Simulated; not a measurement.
Someone proposes this structure and relaxes it. Cl2H4O2Si2 (intended: SMILES O[SiH](O)[SiH](Cl)Cl), bond Si4-Cl5 stretched by 1.4 A.

```xyz
10

O     -1.6636    -0.9327    -0.8438
Si    -0.8724     0.0058     0.3555
O     -1.3765     1.6409     0.2248
Si     1.3380    -0.1178     0.0583
Cl     2.1484     1.1059    -3.1118
Cl     1.9484    -2.1142     0.2146
H     -1.3833    -1.8641    -0.6577
H     -1.2158    -0.5101     1.6893
H     -0.9386     2.0991     0.9857
H      2.0155     0.6873     1.0853
```
Charge 0, spin multiplicity 1.

**Question.** Where does a relaxation with PBE0/def2-TZVP, restricted take it?

**Answer.** After 54 energy evaluations the energy has fallen by 4.34 eV and the intended bonds are there. Against the start: Newly counted as bonds: Si4–Cl5 (3.49 → 2.07 Å). The end point (C1): minimum.

Final geometry:
```xyz
10

O     -1.6508    -0.8302    -0.6158
Si    -0.7436    -0.0280     0.4895
O     -1.0300     1.5876     0.5542
Si     1.5187    -0.1469    -0.1344
Cl     1.5446    -0.0972    -2.1995
Cl     2.3323    -1.9241     0.4981
H     -1.4343    -0.6986    -1.5419
H     -1.0595    -0.6878     1.7782
H     -1.8935     1.8920     0.8405
H      2.4163     0.9333     0.3313
```

On the way the run lingered on a plateau 0.115 eV above its end. Bonds are judged by distance (1.2 times the sum of covalent radii, 1.32 for bridging hydrogen, 1.5 where pieces are held stiffly; atoms across a flat four-ring of two O, N, S or halogen bridges, and doubly bridged s-block atoms, are not joined).
